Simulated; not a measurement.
Start from `CC1=CC(C)=[O+][B-](O)(F)O1` and change one atom or group to get `CC1=CC(C)=[O+][Sn-]([Cl])[O]1`.

PBE0-D4/def2-TZVP geometries, multiplicity 1. Each molecule was computed in one conformer, which needn't be the lowest.

Elements past krypton have def2 core potentials.

| property | `CC1=CC(C)=[O+][B-](O)(F)O1` |
| --- | --- |
| size of the dipole moment (PBE/def2-TZVPP) / D | 6.34 |
| HOMO energy (PBE/def2-TZVPP) / eV | -6.54 |
| HOMO energy (B3LYP/def2-TZVPP) / eV | -7.50 |
| LUMO energy (B3LYP/def2-TZVPP) / eV | -2.33 |
| LUMO energy (ωB97M-V/def2-TZVPP) / eV | 0.00 |
| LUMO energy (PBE/def2-TZVPP) / eV | -2.97 |

Task: Give the same properties after the change, and the shifts. (Best estimate.)

Result: the program gave:
```csv
property,`CC1=CC(C)=[O+][Sn-]([Cl])[O]1`,shift
size of the dipole moment (PBE/def2-TZVPP) / D,3.80,-2.54
HOMO energy (PBE/def2-TZVPP) / eV,-6.08,0.46
HOMO energy (B3LYP/def2-TZVPP) / eV,-6.96,0.54
LUMO energy (B3LYP/def2-TZVPP) / eV,-2.04,0.29
LUMO energy (ωB97M-V/def2-TZVPP) / eV,0.21,0.21
LUMO energy (PBE/def2-TZVPP) / eV,-2.71,0.26
```

With PBE0 the HOMO rises by 0.56 eV and the LUMO rises by 0.27 eV, so the gap narrows by about 0.29 eV. PBE moves the HOMO by 0.46 eV and ωB97M-V by 0.63 eV. Dipoles are sizes alone; their direction can turn.

B3LYP here is the variant with VWN-RPA as its local correlation; programs differ in this.

Positive LUMOs are unbound, so they and the gaps depend on the basis.

Wall times of runs on species here (16 to 18 atoms): PBE0-D4/def2-TZVPP single point (2 runs), 2.1 to 6 s each; B97M-V/def2-TZVPP single point (2 runs), 3.4 to 7.5 s each; wB97M-V/def2-TZVPP single point (2 runs), 3.4 to 10 s each; PBE0-D4/def2-TZVP relaxation (2 runs), 37 s to 1.8 min each. They ran on one NVIDIA H100 GPU, with 4 to 5 threads of AMD EPYC 7R13. The hosts and some GPUs were shared, so the times are rough. The program was a development build.
